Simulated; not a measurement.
Reactions of BrH3OSi2, SMILES `[SiH3]O[Si]Br`.

Computed with an electronic-structure code on PBE0-D4/def2-TZVP structures; ΔE is electronic, products minus reactants. CBS: MP2 limit from def2 TZ/QZ plus the TZ coupled-cluster correction, frozen cores. This one scheme is used for every species, atoms too. Functionals use def2-TZVPP. Open shells (•) are unrestricted, without spin–orbit coupling. Spin–orbit coupling would lower the free atoms: a little for O, Si; clearly for Br. For Br, Ge outer-core shells are correlated without core-valence functions, so the limit isn't a true one: a few kJ/mol of doubt a bond, and 10 to 20 or more in all where bonds break to atoms. Scalar relativity is left out up to krypton. One conformer a species, not always the lowest.

```tsv
reaction	ωB97X-V (kcal/mol)	r2SCAN-D4 (kcal/mol)	CCSD(T)/CBS(def2) (kcal/mol)
`[SiH3]O[Si]Br` → `O[Si]Br` + `[SiH2]`	81.6	83.6	79.9
`[SiH3]O[Si]Br` + HBr → `Br[Si]Br` + silanol	8.7	6.5	7.6
`[SiH3]O[Si]Br` + CH₃SH → `CS[Si]O[SiH3]` + HBr	10.8	9.4	10.4
`[SiH3]O[Si]Br` → Br• + 3 H• + O• + 2 Si•	558.5	555.5	559.7
`[SiH3]O[Si]Br` + H₂O → `O[Si]Br` + silanol	2.5	2.3	4.1
`[SiH3]O[Si]Br` + H₂ → `[SiH]Br` + silanol	36.9	38.6	37.3
`[SiH3]O[Si]Br` + CH₃OH → `CO[Si]Br` + silanol	1.3	0.7	1.6
`[SiH3]O[Si]Br` + `[CH3][Ge][OH]` → `[CH3][Ge][O][SiH3]` + `O[Si]Br`	-0.2	-0.2	0.0
`[SiH3]O[Si]Br` + H₂ → `[SiH]O[SiH3]` + HBr	33.5	37.1	34.8
`[SiH3]O[Si]Br` + H₂S → `[SiH3]O[Si]S` + HBr	11.2	10.7	11.5
```

Largest T1 diagnostic: 0.015, for `[SiH3]O[Si]S`.

Wall times of runs on species here (2 to 11 atoms): PBE0-D4/def2-TZVPP single point (18 runs), 0.05 to 9.6 s each; PBE0-D4/def2-TZVP vibrational analysis (18 runs), 0.15 s to 7.9 min each. They ran on 2 to 4 threads of various AMD EPYC and Intel Xeon processors (where recorded). Some hosts were shared, so the times are rough. The program was a development build.
